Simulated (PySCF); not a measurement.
Species: C8H4N2S.
SMILES with atom numbers: `[N:1]#[C:2][c:3]1[n:4][cH:5][cH:6][c:7]2[cH:8][cH:9][s:10][c:11]12` (hydrogens: H12 on C5; H13 on C6; H14 on C8; H15 on C9)

Computed by this run: PySCF, PBE0-D3(BJ)/def2-SVP geometry optimisation, gas phase; density fitting, grid level 1; the optimiser is geomeTRIC in internal coordinates, started from a GFN2-xTB structure.

Step 0: E = -22147.3528 eV
```
atom  x, y, z in Å  |  force x, y, z in eV/Å
N1     -1.9273    3.5031   -0.4200   -0.410   1.685  -0.211
C2     -1.6519    2.4000   -0.2823    0.177  -0.924   0.120
C3     -1.2571    1.0459   -0.1139    0.175  -0.560   0.065
N4     -2.2021    0.1285    0.0208   -0.337   0.459  -0.058
C5     -1.8566   -1.1417    0.1781    0.027  -0.035   0.004
C6     -0.5501   -1.5911    0.2130    0.058   0.233  -0.030
C7      0.4695   -0.6469    0.0742   -0.078   0.078  -0.010
C8      1.8855   -0.8070    0.0703   -0.145  -0.077   0.016
C9      2.5340    0.3658   -0.0928   -0.290   0.435  -0.050
S10     1.4878    1.7365   -0.2518   -0.091  -0.041   0.003
C11     0.1014    0.7066   -0.0942    0.177   0.099  -0.010
H12    -2.6875   -1.8260    0.2806   -0.294  -0.432   0.061
H13    -0.3183   -2.6365    0.3433    0.060  -0.483   0.061
H14     2.3745   -1.7571    0.1851    0.310  -0.501   0.058
H15     3.5938    0.5279   -0.1324    0.660   0.063  -0.019
```

**Question.** Estimate the geometry and energy of step 1. (The exact step hangs on the optimiser's Hessian estimate; all steps are aligned on step 0, rigid shifts and turns removed.)

**Answer.** E = -22147.4040 eV, largest force 0.102 eV/Å
```
atom  x, y, z in Å  |  force x, y, z in eV/Å
N1     -1.9295    3.5355   -0.4221    0.000   0.034  -0.004
C2     -1.6560    2.4187   -0.2840    0.016  -0.023   0.001
C3     -1.2617    1.0432   -0.1144   -0.033   0.059  -0.005
N4     -2.2201    0.1374    0.0180   -0.004  -0.050   0.005
C5     -1.8709   -1.1430    0.1777   -0.029  -0.021   0.003
C6     -0.5578   -1.5922    0.2141    0.012  -0.100   0.012
C7      0.4732   -0.6528    0.0757   -0.017   0.029  -0.003
C8      1.8979   -0.8112    0.0716    0.034  -0.061   0.007
C9      2.5415    0.3761   -0.0945    0.083   0.003  -0.003
S10     1.4820    1.7352   -0.2528   -0.006   0.022  -0.002
C11     0.1014    0.7025   -0.0933    0.018  -0.018   0.001
H12    -2.6959   -1.8562    0.2835    0.016   0.039  -0.006
H13    -0.3366   -2.6545    0.3476   -0.013   0.046  -0.005
H14     2.4079   -1.7690    0.1865   -0.017   0.035  -0.003
H15     3.6203    0.5384   -0.1356   -0.060   0.005   0.002
```

The energy changes by -0.0512 eV. The first-order estimate −F·Δx gives -0.1061 eV and the mean of the old and new forces, exact on a quadratic surface, -0.0517 eV. The step makes an angle of 58° with the force vector and moves no atom by more than 0.035 Å.

The cost below is that of the whole optimisation. The run took about 3 min of CPU time (one thread, shared machine).
